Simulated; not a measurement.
`N[SiH](F)[CH2][AlH2]` from Hartree–Fock to CCSD(T)

```xyz
12

N    -0.127   -1.600    1.378
Si    0.058   -0.929   -0.159
F     1.520   -0.028   -0.239
C    -1.002    0.489   -0.575
Al    0.572    1.737   -0.552
H    -0.497   -1.076    2.154
H     0.363   -2.428    1.673
H     0.346   -2.010   -1.124
H    -1.787    0.684    0.156
H    -1.449    0.399   -1.567
H     0.846    2.534    0.797
H     1.158    2.229   -1.942
```

Total charge 0; spin multiplicity 1. The geometry is a stationary point of PBE0-D4/def2-TZVP. It is one conformer, not always the lowest. Frozen core, restricted reference. CBS rows extrapolate triple and quadruple zeta; past MP2 they add the triple-zeta difference.

```csv
basis,HF (Eh),MP2 corr.,CCSD corr.,(T),CCSD(T) total
def2-TZVPP,-726.90157,-0.84748,-0.89098,-0.03096,-727.82351
def2-QZVPP,-726.92803,-0.91431,–,–,–
CBS(def2),-726.93168,-0.96381,-1.00731,as TZ,-727.96995
```

Wall-clock times of runs on this molecule (12 atoms): PBE0-D4/def2-TZVPP single point, 1.3 s; MP2/def2-QZVPP single point, 8.5 s; PBE0-D4/def2-TZVP relaxation, 16 s; CCSD(T)/def2-TZVPP single point, 51 s. They ran on 4 threads of AMD EPYC 9R45. The hosts were shared, and the program was a development build.
